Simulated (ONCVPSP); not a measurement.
Pseudopotential generation for Pb: ONCV, PBE, scalar-relativistic.

Pb, optimised norm-conserving Vanderbilt (ONCV), made with ONCVPSP 4.0.1 (PBE, scalar-relativistic). Core [Xe] 4f14 5d10, reference 6s1.75 6p2.25. Waves: 6s: rc 1.95 bohr, ncon 5, nbas 10, qcut 3 1/bohr, 1 projector; 6p: rc 2.75 bohr, ncon 4, nbas 7, qcut 2.7 1/bohr, 2 projectors, debl 1.2 Ha; d scattering state at 0.2 Ha: rc 2.85 bohr, ncon 5, nbas 9, qcut 3.2 1/bohr, 1 projector. Local part: polynomial inside 1.50 bohr (lpopt 3, dvloc0 0 Ha). Core correction: Teter function fitted to the true core (icmod 2), fcfact 0.2.

All-electron outer shells of the reference configuration (PBE, scalar-relativistic, ld1.x):

```csv
shell,level (eV),outermost node (bohr),outermost maximum (bohr)
5p,-86.30,0.49,0.88
5d,-21.62,0.52,1.07
6s,-12.33,1.01,1.95
6p,-3.68,1.18,2.63
```

Task: Is a potential produced?

Result: No. ONCVPSP 4.0.1 stopped with "ERROR pspot: first pseudo wave function has node, program will stop": the optimised pseudo-wave of the first projector has a node, so the radial equation cannot be inverted for a potential. It happened in the d channel.

The ONCVPSP run behind this lasted 1.1 s of wall time on one thread (processor not recorded).
